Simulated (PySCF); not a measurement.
Members of one series of related molecules.

All values: PBE0/pcSseg-1 (PySCF) at GFN2-xTB geometries, gas phase, one conformer each.

(1) Rank by dipole moment, lowest first.
A. `[CH3:1][O:2][SiH2:3][O:4][CH2:5][C:6](=[O:7])[O:8][SiH3:9]` with C1–O2–Si3–O4 176°, O2–Si3–O4–C5 169°, Si3–O4–C5–C6 13°, O4–C5–C6–O7 180°, C5–C6–O8–Si9 180°
B. `[CH3:1][O:2][SiH2:3][O:4][SiH2:5][C:6](=[O:7])[O:8][SiH3:9]` with C1–O2–Si3–O4 179°, O2–Si3–O4–Si5 180°, Si3–O4–Si5–C6 0°, O4–Si5–C6–O7 -179°, Si5–C6–O8–Si9 -179°
C. `[CH3:1][O:2][Si@@H:3]([NH2:4])[O:5][CH2:6][C:7](=[O:8])[O:9][SiH3:10]` with C1–O2–Si3–N4 62°, O2–Si3–N4–H -177° and 49°, O2–Si3–O5–C6 40°, Si3–O5–C6–C7 36°, O5–C6–C7–O8 2°
D. `[CH3:1][O:2][SiH2:3][O:4][CH2:5][O:6][C:7](=[O:8])[O:9][SiH3:10]` with C1–O2–Si3–O4 -55°, O2–Si3–O4–C5 -178°, Si3–O4–C5–O6 65°, O4–C5–O6–C7 -77°, C5–O6–C7–O8 -5°
E. `[CH3:1][O:2][SiH2:3][S:4][CH2:5][C:6](=[O:7])[O:8][SiH3:9]` with C1–O2–Si3–S4 59°, O2–Si3–S4–C5 63°, Si3–S4–C5–C6 -47°, S4–C5–C6–O7 -66°, C5–C6–O8–Si9 -177°
F. `[CH3:1][O:2][Si@H:3]1[O:4][CH2:5][C:6](=[O:7])[O:8][SiH2:9]1` with C1–O2–Si3–O4 64°, O2–Si3–O4–C5 107°, Si3–O4–C5–C6 50°, O4–C5–C6–O7 131°, C5–C6–O8–Si9 3°

(2) Rank by the highest Hirshfeld charge on any atom, highest value first.
A. `CO[Si@H]1OCC(=O)O[SiH2]1`
B. `CO[SiH2]OCOC(=O)O[SiH3]`
C. `CO[SiH2]SCC(=O)O[SiH3]`
D. `CO[Si@@H](N)OCC(=O)O[SiH3]`
E. `CO[SiH2]OCC(=O)O[SiH3]`
F. `CO[SiH2]OCC(=O)OC`

(3) Rank by the lowest IAO charge on any atom, lowest value first.
A. `C(CO[Si@@H](OC)N)(O[SiH3])=O`
B. `CO[Si@H]1OCC(=O)O[SiH2]1`
C. `CO[SiH2]O[SiH2]C(=O)O[SiH3]`

Results:

(1) D (1.19 D), C (1.54 D), E (1.72 D), A (2.45 D), B (2.90 D), F (4.96 D).

(2) D (+0.449 e), F (+0.430 e), B (+0.413 e), E (+0.403 e), C (+0.393 e), A (+0.374 e).

(3) C (-0.883 e), A (-0.860 e), B (-0.642 e).

All values together:

| SMILES | change | formula | μ (D) | HOMO (eV) | LUMO (eV) | lowest IAO charge (e) | highest IAO charge (e) | lowest Hirshfeld charge (e) | highest Hirshfeld charge (e) |
| --- | --- | --- | --- | --- | --- | --- | --- | --- | --- |
| CO[SiH2]OCC(=O)O[SiH3] | parent | C3H10O4Si2 | 2.45 | -7.83 | -0.33 | -0.642 (O) | +1.208 (Si) | -0.250 (O) | +0.403 (Si) |
| CO[Si@@H](N)OCC(=O)O[SiH3] | H on Si replaced by NH2 | C3H11NO4Si2 | 1.54 | -7.38 | -0.07 | -0.860 (N) | +1.383 (Si) | -0.329 (N) | +0.449 (Si) |
| CO[Si@H]1OCC(=O)O[SiH2]1 | ring closed by a new Si-Si bond | C3H8O4Si2 | 4.96 | -7.69 | -0.83 | -0.642 (O) | +1.043 (Si) | -0.263 (O) | +0.374 (Si) |
| CO[SiH2]SCC(=O)O[SiH3] | O replaced by S | C3H10O3SSi2 | 1.72 | -7.19 | -0.57 | -0.639 (O) | +0.908 (Si) | -0.235 (O) | +0.393 (Si) |
| CO[SiH2]OCOC(=O)O[SiH3] | O inserted into a C-C bond | C3H10O5Si2 | 1.19 | -8.07 | -0.08 | -0.642 (O) | +1.196 (Si) | -0.236 (O) | +0.413 (Si) |
| CO[SiH2]O[SiH2]C(=O)O[SiH3] | C replaced by Si | C2H10O4Si3 | 2.90 | -7.87 | -0.79 | -0.883 (O) | +1.229 (Si) | -0.299 (O) | +0.439 (Si) |
| CO[SiH2]OCC(=O)OC | Si replaced by C | C4H10O4Si | 2.54 | -8.14 | 0.11 | -0.638 (O) | +1.184 (Si) | -0.227 (O) | +0.430 (Si) |

Conformers: `[CH3:1][O:2][SiH2:3][O:4][CH2:5][C:6](=[O:7])[O:8][SiH3:9]` with C1–O2–Si3–O4 176°, O2–Si3–O4–C5 169°, Si3–O4–C5–C6 13°, O4–C5–C6–O7 180°, C5–C6–O8–Si9 180°; `[CH3:1][O:2][Si@@H:3]([NH2:4])[O:5][CH2:6][C:7](=[O:8])[O:9][SiH3:10]` with C1–O2–Si3–N4 62°, O2–Si3–N4–H -177° and 49°, O2–Si3–O5–C6 40°, Si3–O5–C6–C7 36°, O5–C6–C7–O8 2°; `[CH3:1][O:2][Si@H:3]1[O:4][CH2:5][C:6](=[O:7])[O:8][SiH2:9]1` with C1–O2–Si3–O4 64°, O2–Si3–O4–C5 107°, Si3–O4–C5–C6 50°, O4–C5–C6–O7 131°, C5–C6–O8–Si9 3°; `[CH3:1][O:2][SiH2:3][S:4][CH2:5][C:6](=[O:7])[O:8][SiH3:9]` with C1–O2–Si3–S4 59°, O2–Si3–S4–C5 63°, Si3–S4–C5–C6 -47°, S4–C5–C6–O7 -66°, C5–C6–O8–Si9 -177°; `[CH3:1][O:2][SiH2:3][O:4][CH2:5][O:6][C:7](=[O:8])[O:9][SiH3:10]` with C1–O2–Si3–O4 -55°, O2–Si3–O4–C5 -178°, Si3–O4–C5–O6 65°, O4–C5–O6–C7 -77°, C5–O6–C7–O8 -5°; `[CH3:1][O:2][SiH2:3][O:4][SiH2:5][C:6](=[O:7])[O:8][SiH3:9]` with C1–O2–Si3–O4 179°, O2–Si3–O4–Si5 180°, Si3–O4–Si5–C6 0°, O4–Si5–C6–O7 -179°, Si5–C6–O8–Si9 -179°; `[CH3:1][O:2][SiH2:3][O:4][CH2:5][C:6](=[O:7])[O:8][CH3:9]` with C1–O2–Si3–O4 65°, O2–Si3–O4–C5 56°, Si3–O4–C5–C6 -76°, O4–C5–C6–O7 -10°, C5–C6–O8–C9 179°.

Task: Give the shifts from the parent, `CO[SiH2]OCC(=O)O[SiH3]`.

Result: 
| SMILES | change in μ (D) | change in HOMO (eV) | change in LUMO (eV) |
| --- | --- | --- | --- |
| CO[Si@@H](N)OCC(=O)O[SiH3] | -0.91 | +0.45 | +0.26 |
| CO[Si@H]1OCC(=O)O[SiH2]1 | +2.51 | +0.14 | -0.50 |
| CO[SiH2]SCC(=O)O[SiH3] | -0.73 | +0.64 | -0.24 |
| CO[SiH2]OCOC(=O)O[SiH3] | -1.26 | -0.24 | +0.25 |
| CO[SiH2]O[SiH2]C(=O)O[SiH3] | +0.45 | -0.04 | -0.46 |
| CO[SiH2]OCC(=O)OC | +0.09 | -0.31 | +0.44 |

Run times: 7 timed runs behind this (PBE0/pcSseg-1 NMR shielding; inputs of 17 to 21 atoms) took 1.7 to 2.8 min of wall time each (median 2.5 min), on one thread of Intel Xeon at 2.5 GHz. The hosts were shared with other jobs.
